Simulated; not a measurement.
# Loss of H2: BH(CH3)2(NH3) → B(CH3)2(NH2) + H2

Species: BH(CH3)2(NH3), singlet; B(CH3)2(NH2), singlet; H2 (hydrogen), singlet. This is a balance of energies; it says nothing on the path, which may need atoms to shift.

Shapes, held fixed at every level: PBE0-D4/def2-TZVP. Programs: an electronic-structure code. The zero-point and thermal change to 298 K, harmonic and unscaled (PBE0-D4/def2-TZVP), is -23.5 kJ/mol.

(1) Estimate ΔH(298 K) of this reaction.

Answers

(1) The highest level, CCSD(T)/CBS estimate, gives ΔH(298 K) = -49.4 kJ/mol; the levels span -75.3 to -45.0. The column of differences is taken from that level and isn't an error. No measured value is set beside it here. The CBS estimate extrapolates MP2 from def2-TZVPP and def2-QZVPP and adds CCSD(T) − MP2 in the triple-zeta set, cores frozen; for H2 it overshoots the exact energy by about 1 mEh. Core time is wall time times threads, on shared x86 and Arm servers, and rough.

```json
{"level": "HF/def2-SVP", "kind": "Hartree–Fock", "ΔH(298 K) (kJ/mol)": "-65.0", "less CCSD(T)/CBS estimate": "-15.6", "core time (sum over the molecules)": "–"}
{"level": "HF/def2-TZVPP", "kind": "Hartree–Fock", "ΔH(298 K) (kJ/mol)": "-75.3", "less CCSD(T)/CBS estimate": "-25.9", "core time (sum over the molecules)": "–"}
{"level": "PBE-D4/def2-TZVPP", "kind": "GGA", "ΔH(298 K) (kJ/mol)": "-45.0", "less CCSD(T)/CBS estimate": "+4.4", "core time (sum over the molecules)": "18 s"}
{"level": "B3LYP-D4/def2-TZVPP", "kind": "global hybrid", "ΔH(298 K) (kJ/mol)": "-58.8", "less CCSD(T)/CBS estimate": "-9.4", "core time (sum over the molecules)": "30 s"}
{"level": "BHLYP-D4/def2-TZVPP", "kind": "global hybrid", "ΔH(298 K) (kJ/mol)": "-55.0", "less CCSD(T)/CBS estimate": "-5.6", "core time (sum over the molecules)": "17 s"}
{"level": "wB97X-V/def2-TZVPP", "kind": "range-separated hybrid", "ΔH(298 K) (kJ/mol)": "-47.5", "less CCSD(T)/CBS estimate": "+1.9", "core time (sum over the molecules)": "48 s"}
{"level": "CCSD(T)/def2-TZVPP", "kind": "coupled cluster or CI", "ΔH(298 K) (kJ/mol)": "-46.3", "less CCSD(T)/CBS estimate": "+3.1", "core time (sum over the molecules)": "12 min"}
{"level": "CCSD(T)/CBS estimate", "kind": "coupled cluster or CI", "ΔH(298 K) (kJ/mol)": "-49.4", "less CCSD(T)/CBS estimate": "0.0", "core time (sum over the molecules)": "15 min"}
```

Wall time of the runs with 2 to 14 atoms in the input, where recorded: PBE-D4/def2-TZVPP single point (3 runs), 0.1 to 4 s each; BHLYP-D4/def2-TZVPP single point (3 runs), 0.1 to 3.5 s each; B3LYP-D4/def2-TZVPP single point (3 runs), 0.1 to 7 s each; CCSD(T)/def2-SVP single point (3 runs), 0.1 to 5 s each; wB97X-V/def2-TZVPP single point (3 runs), 0.15 to 10 s each; CCSD(T)/def2-TZVPP single point (3 runs), 0.1 s to 2.3 min each; PBE0-D4/def2-TZVP vibrational analysis (3 runs), 0.15 s to 3.2 min each. They ran on 2 to 4 threads of Arm Neoverse V1 (where recorded). Each time covers all that its run computed. Some hosts were shared with other jobs. The program was a development build.
